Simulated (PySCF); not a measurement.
## A survey of 19F NMR shifts

Theory: PBE0/pcSseg-1 with gauge-including orbitals, coordinates at the GFN2-xTB level, in PySCF 2.14.0 with density-fitted response routines (equivalent nuclei averaged, single conformer, no solvent model, no relativistic terms).

Shieldings were converted by a linear fit to measured shifts: 19F: δ = 146.13 − 0.903σ +14.6 on sp3 carbon (rms 6.0 ppm, 223 shifts, 7.0 ppm with the 5 outliers that the fit left out vs CFCl3, solution or neat liquid). Occasional misses reach two or three times the rms, and more in compound classes unlike the fitted ones.

Question: Give the 19F shifts of `C#C/C=C/C(Cl)=C(/F)Cl`, `CC(F)(F)[SiH2]S`, `C=CC(C=C)/C=C\C(F)(F)F`.

Answer: 
```
              compound                   environment  δ (ppm)
 C#C/C=C/C(Cl)=C(/F)Cl              vinylic fluorine    -66.5
       CC(F)(F)[SiH2]S  fluorine of a CF2 group (×2)   -107.6
C=CC(C=C)/C=C\C(F)(F)F  fluorine of a CF3 group (×3)    -57.5
```

Question: Match the shifts -57.3, -73.6, -99.2, -114.1 ppm to `C=C[C@@H]1CC(=C)[C@H]1C(F)(F)F`, `COC(=O)c1occ(C(F)(F)F)p1`, `CP(N)c1cccc(F)c1`, `C[C@@](F)(Cl)CC(=O)O`.

Answer: -57.3: COC(=O)c1occ(C(F)(F)F)p1 (fluorine of a CF3 group); -73.6: C=C[C@@H]1CC(=C)[C@H]1C(F)(F)F (fluorine of a CF3 group); -99.2: C[C@@](F)(Cl)CC(=O)O (fluorine on an sp3 carbon); -114.1: CP(N)c1cccc(F)c1 (aryl fluorine).

Cost: 7 timed runs behind this (PBE0/pcSseg-1 NMR shielding; inputs of 12 to 20 atoms) took 27 s to 2.3 min of wall time each (median 56 s), on one thread of Arm Neoverse N1 or Arm Neoverse V2 (where recorded). Some hosts were shared with other jobs, which can slow a run.
